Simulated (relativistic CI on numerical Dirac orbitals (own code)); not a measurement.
**Energy levels of Sg C**

Calculated at this level of theory: Dirac-Coulomb-Breit CI, separate exchange-only KLI orbitals for each configuration, QED by a radiative potential, unscaled Slater integrals (own radial code, finite nucleus).

Configuration list (outside the closed core 1s2): 2s2 2p3, 2s 2p4, 2p5, 2s2 2p2 3s, 2s2 2p2 3p, 2s2 2p2 3d, 2p4 3s, 2p4 3p, 2s 2p3 3s, 2p4 3d, 2s 2p3 3p, 2s2 2p2 4s, 2s 2p3 3d, 2s2 2p2 4p, 2s2 2p2 4d, 2s2 2p2 4f, 2s2 2p 3s2, 2s2 2p 3s 3p, 2s2 2p 3s 3d, 2s2 2p2 5s, 2s2 2p 3p2, 2s2 2p2 5p, 2s2 2p2 5d, 2s2 2p2 5f, 2s2 2p2 5g, 2s2 2p 3p 3d, 2s 2p2 3s2, 2s2 2p 3d2, 2s 2p3 4s, 2s 2p3 4p, 2s 2p2 3s 3p, 2s 2p3 4d, 2s 2p3 4f, 2s 2p2 3s 3d, 2s 2p2 3p2, 2s 2p2 3p 3d. Levels of other configurations are missing.

The lowest level is 2s2 2p3 2P°_3/2, with 50 % of that term; Hund's rules for 2s2 2p3 give 4S° with J = 3/2, of which the calculation keeps J, while another term leads.

```csv
No.,Configuration,Term,J,E (eV),%,Landé g,Lifetime (s)
1,2s2 2p3,2P°,3/2,0.0,50,1.260,
2,2s2 2p3,4S°,3/2,8203.5,56,1.399,2.27e-13
3,2s2 2p3,2D°,5/2,8218.6,100,1.114,1.16e-12
4,2s2 2p3,2P°,1/2,8321.8,100,0.545,4.25e-13
5,2s 2p4(3P),4P,5/2,8827.5,68,1.385,6.63e-15
6,2s 2p4(1S),2S,1/2,9013.0,66,1.892,2.02e-15
7,2s 2p4(3P),2P,3/2,9015.8,54,1.132,1.04e-15
8,2s2 2p3,2P°,3/2,16575.5,50,1.253,7.99e-14
9,2s 2p4(3P),4P,3/2,17100.8,87,1.559,2.08e-15
10,2s 2p4(1D),2D,5/2,17140.0,68,1.236,2.11e-15
11,2s 2p4(1D),2D,3/2,17276.3,58,0.942,8.83e-16
12,2s 2p4(3P),2P,1/2,17277.6,66,1.295,8.74e-16
13,2p2(3P) 3s,4P,1/2,17375.0,45,1.954,6.16e-16
14,2p2(1S) 3p,2P°,1/2,17563.7,48,0.616,4.11e-14
15,2p5,2P°,3/2,17967.4,99,1.257,7.04e-16
16,2p2(1S) 3p,2P°,3/2,19998.3,36,1.301,1.11e-14
17,2p2(1S) 3d,2D,3/2,20129.3,44,0.766,8.49e-16
18,2p2(1S) 3d,2D,5/2,20649.6,38,1.169,1.52e-16
19,2s 2p4(3P),4P,1/2,25564.2,43,1.862,1.02e-15
20,2p2(3P) 3s,4P,3/2,25624.7,88,1.617,1.05e-15
21,2p2(1D) 3s,2D,5/2,25637.3,66,1.255,9.31e-16
22,2p2(3P) 3s,2P,1/2,25641.3,67,1.260,4.67e-16
23,2p2(1D) 3s,2D,3/2,25651.8,64,0.895,4.87e-16
24,2p2(3P) 3p,4P°,1/2,25805.2,50,1.703,5.41e-14
25,2p2(3P) 3p,4D°,3/2,25808.5,52,1.078,5.02e-14
26,2p2(1D) 3p,2F°,5/2,25815.0,51,0.989,4.58e-14
27,2p2(1D) 3p,2P°,3/2,25917.6,43,1.256,2.48e-14
28,2p2(3P) 4s,4P,1/2,26006.3,45,1.976,8.22e-16
29,2p2(1S) 4p,2P°,1/2,26082.0,48,0.640,1.44e-15
30,2s 2p3(2P°)<3P°> 3s,4P°,5/2,26186.3,50,1.526,1.22e-15
31,2s 2p3(2P°)<3P°> 3s,2P°,3/2,26241.2,35,1.357,5.17e-16
32,2p5,2P°,1/2,26247.6,100,0.545,5.22e-16
33,2s 2p3(2P°)<1P°> 3s,2P°,1/2,26354.8,44,0.807,4.02e-16
34,2s 2p3(2P°)<1P°> 3s,2P°,3/2,26377.7,41,1.336,7.15e-16
35,2s 2p3(2P°)<3P°> 3p,2D,5/2,26386.4,27,1.260,3.51e-16
36,2s 2p3(2P°)<3P°> 3p,4P,3/2,26392.3,30,1.582,8.80e-16
37,2s 2p3(2P°)<1P°> 3p,2P,1/2,26541.0,37,1.250,2.95e-16
38,2s 2p3(2P°)<1P°> 3p,2D,3/2,26541.1,37,0.933,4.13e-16
39,2p2(1S) 4p,2P°,3/2,27083.1,37,1.315,5.24e-15
40,2p2(1S) 4d,2D,3/2,27132.5,44,0.781,1.12e-15
41,2p2(1S) 4d,2D,5/2,27354.6,38,1.183,3.55e-16
42,2p2(1S) 4f,2F°,5/2,27375.4,43,0.839,6.74e-16
43,2p2(1S) 4f,2F°,7/2,27474.7,38,1.126,6.99e-16
44,2p2(3P) 3p,4D°,5/2,28231.6,50,1.382,1.07e-14
45,2p2(1D) 3p,2P°,1/2,28235.9,38,1.534,1.05e-14
46,2p2(3P) 3p,2D°,3/2,28239.1,52,1.046,1.03e-14
47,2p2(1D) 3p,2F°,7/2,28239.9,66,1.174,1.02e-14
48,2p2(3P) 3p,4S°,3/2,28285.9,36,1.414,1.09e-14
49,2p2(1D) 3p,2D°,5/2,28291.0,68,1.132,1.03e-14
50,2p2(1D) 3p,2P°,1/2,28336.1,88,0.541,8.40e-15
51,2p2(3P) 3d,4F,5/2,28387.1,48,0.914,1.21e-15
52,2p2(3P) 3d,4F,3/2,28390.8,43,0.910,3.49e-16
53,2p2(1D) 3d,2G,7/2,28401.1,58,0.950,2.66e-15
54,2p2(3P) 3d,4D,1/2,28405.9,75,0.332,5.16e-16
55,2p2(3P) 3d,2D,5/2,28421.3,39,1.084,9.89e-17
56,2p2(1D) 3d,2D,3/2,28427.0,48,1.048,1.04e-16
57,2p2(1D) 3d,2P,1/2,28445.5,40,1.391,1.02e-16
58,2s 2p3(2P°)<3P°> 3p,4D,7/2,28791.9,50,1.366,1.13e-14
59,2s 2p3(2P°)<3P°> 3p,2P,3/2,28814.3,33,1.439,1.03e-15
60,2s 2p3(2P°)<3P°> 3p,4P,5/2,28843.6,39,1.361,1.02e-15
61,2s 2p3(2P°)<3P°> 3p,2P,1/2,28855.8,42,1.288,6.36e-16
62,2p2(3P) 3d,4D,7/2,28890.8,46,1.275,1.01e-14
63,2p2(1D) 3d,2G,9/2,28900.2,66,1.130,3.66e-13
64,2p2(3P) 3d,2P,3/2,28912.0,46,1.297,2.11e-16
65,2p2(3P) 3d,2F,5/2,28914.3,42,1.067,1.93e-16
66,2p2(1D) 3d,2D,5/2,28930.8,36,1.258,1.08e-16
67,2p2(1D) 3d,2F,7/2,28939.5,72,1.100,9.45e-17
68,2s 2p3(2P°)<3P°> 3d,4D°,5/2,28950.3,29,1.180,1.16e-15
69,2p2(3P) 3d,2P,1/2,28959.1,48,1.333,1.53e-16
70,2p2(3P) 3d,2D,3/2,28959.5,58,0.924,1.41e-16
```

Energies count from the lowest computed level; ° marks odd parity; lifetimes are radiative, by E1, M1, E2, M2 decay to levels of this space only. Percentages are summed over parent terms; the parents shown are those of the largest component, closed shells are left out there, and <> holds an intermediate term.

The mean weight of the leading LS term, summed over parents, in these 70 levels is 53 %, and that of the leading jj configuration (from the same eigenvectors) 99 %, so jj coupling describes them better and the LS labels are nominal.

At this charge energies of transitions that change n are usually good to better than 1 %, and those within a shell (Δn = 0) to a few per cent.

LS names give the leading component of a level, which can be under half, so a name can repeat, a term be missing and a line seem to break the LS rules.

The calculation behind this took 4 s on one thread (processor not recorded).
